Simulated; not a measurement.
Values are calculated unless marked as measured or tabulated.
Sm V, configuration [Xe] 4f4. Code: a radial shooting solver on a logarithmic mesh with Libxc functionals. Model: scalar-relativistic Kohn-Sham, PBEsol, spin-polarised, spherical densities, finite nucleus; open shells are filled with parallel spins first (spin-orbit coupling, left out, can overturn this in heavy ions); Fermi nuclear charge, rms radius 5.0819 fm.

Normalised radial functions P(r) = r R(r), r in bohr:

```
   r/bohr * 5s up, o 5p down (the largest magnitude, 1.04, reaches the edge; | marks zero, & curves that meet)
 0.002797                             o *
  0.00323                             o  *
 0.003701                             o  *
  0.00424                             o  *
 0.004897                             o  *
  0.00561                             o   *
 0.006428                             |o  *
 0.007364                             |o  *
 0.008505                             |o  *
 0.009744                             |o  *
  0.01116                             |o  *
  0.01279                             | o *
  0.01477                             | o *
  0.01692                             |  &
  0.01939                             |  &
  0.02221                             | * o
  0.02565                             |*  o
  0.02939                            *|    o
  0.03367                           * |    o
  0.03889                         *   |     o
  0.04455                        *    |     o
  0.05104                       *     |     o
  0.05848                      *      |     o
  0.06753                      *      |    o
  0.07737                       *     |   o
  0.08864                         *   | o
   0.1016                           *o|
   0.1173                          o  | *
   0.1344                       o     |    *
    0.154                     o       |       *
   0.1778                    o        |         *
   0.2037                     o       |         *
   0.2334                       o     |      *
   0.2674                          o  |  *
   0.3088                          *  | o
   0.3538                    *        |      o
   0.4053                *            |          o
   0.4643              *              |            o
   0.5363                 *           |           o
   0.6144                       *     |       o
   0.7039                             | &
   0.8064                       o     |          *
   0.9314               o             |                   *
    1.067         o                   |                        *
    1.222     o                       |                          *
    1.412    o                        |                        *
    1.617      o                      |                    *
    1.853          o                  |               *
    2.123              o              |          *
    2.452                   o         |     *
    2.809                       o     |  *
    3.218                          o  |*
    3.687                           o |*
    4.258                            o*
    4.879                             &
```

5s up: eigenvalue -87.934 eV, 4 radial nodes at r = 0.0278, 0.110, 0.288, 0.681 bohr, <r> = 1.34 bohr, 90 % of the charge inside 1.91 bohr. 5p down: eigenvalue -64.185 eV, 3 radial nodes at r = 0.0984, 0.290, 0.728 bohr, <r> = 1.53 bohr, 90 % of the charge inside 2.20 bohr.

Time and hardware: the run behind this needed 0.35 s on one thread (processor not recorded).
